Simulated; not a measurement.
Ideal-gas functions of CH₅GeO (`[CH3][GeH2][O]`) radical at 500 K and 1 bar, from a frequency run at PBE0-D4/def2-TZVP.

Molar mass 105.66 g/mol, point group Cs (symmetry number 1), electronic degeneracy 2, moments of inertia 39.233, 75.45, 105.022 u Å². Harmonic wavenumbers (cm⁻¹, unscaled): 118, 181, 412, 498, 602, 636, 717, 844, 854, 888, 1251, 1443, 1455, 2138, 2141, 3070, 3163, 3175.

Use S(trans) = R[1.5 ln M + 2.5 ln T − 1.1517]; rotational temperatures θ = 24.2544 K / I; S(rot) = R[ln(√π/σ · √(T³/θAθBθC)) + 1.5]; for each mode x = 1.438777 ν̃/T, S = R[x/(eˣ − 1) − ln(1 − e⁻ˣ)] and H = RT x/(eˣ − 1); 1 cm⁻¹ = 0.0119627 kJ/mol; R = 8.31446 J/(mol·K).

**Question.** By hand: the entropy, in J/(mol·K).

**Answer.** Translation 177.7. Rotation: θ = 0.6182, 0.3215, 0.2309 K, giving 107.5. Vibration, mode by mode: 17.33, 13.83, 7.37, 6.00, 4.71, 4.36, 3.63, 2.72, 2.66, 2.46, 1.07, 0.68, 0.66, 0.13, 0.13, 0.01, 0.01, 0.01, in all 67.8. Electronic 5.8. Sum 358.8 J/(mol·K).

**Question.** By hand: H − E and G − E in kJ/mol, counted from the electronic energy.

**Answer.** Zero-point energy ½ × 23586 × 0.0119627 = 141.1; thermal vibration 18.9; translation, rotation and pV give 4 RT = 16.6. H − E = 176.6 kJ/mol, and G − E = 176.6 − 500 × 358.8/1000 = -2.8 kJ/mol.

Vibration gives 19 % of the entropy, 17.3 J/(mol·K) of it from the mode under 150 cm⁻¹: soft modes count most, and the harmonic formula is weakest for them.

Wall-clock times of runs on this molecule (8 atoms): PBE0-D4/def2-TZVP relaxation, 86 s; PBE0-D4/def2-TZVP vibrational analysis, 2 min. They ran on 2 threads of AMD EPYC 7R13. The hosts were shared, so the times are rough. The program was a development build.
